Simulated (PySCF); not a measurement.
H2N, charge -1, singlet, at a GFN2-xTB geometry (a state made from the parent by changing its charge) (in this run its highest filled SCF level lies above zero, so its values depend strongly on the basis, on diffuse functions most of all). Base run: SVWN5/def2-TZVP in PySCF.

Here is a job for PySCF.
```python
from pyscf import gto, scf, dft

mol = gto.M(
    atom='''
N     0.00830871    0.14420838    0.03600876
H    -0.83900747   -0.45692595   -0.13059056
H     0.78084648   -0.55253269   -0.12147079
''',
    basis='def2-tzvp',
    charge=-1,
    verbose=4,
)

mf = dft.RKS(mol)
mf.xc = 'lda,vwn'
mf.kernel()
mf.analyze()
```

Variants of this job, named by their change:

```tsv
change	ΔE vs base (µEh)	fitting functions
base	0.0	-
auxbasis = cc-pvqz-jkfit	-10.2	208
auxbasis = cc-pvtz-ri	-141	141
auxbasis = cc-pvtz-jkfit	-13.9	139
auxbasis = def2-universal-jfit	-82.0	71
auxbasis = cc-pvdz-jkfit	-23.6	116
auxbasis = autoaux	-2.2	251
auxbasis = even-tempered beta=1.6	-1.1	323
auxbasis = def2-tzvp-ri	-76.0	106
auxbasis = def2-universal-jkfit	-37.7	113
```

A fitting set is made for a task (jfit for Coulomb, jkfit for Coulomb and exchange, ri for correlation) and for a family of orbital bases.
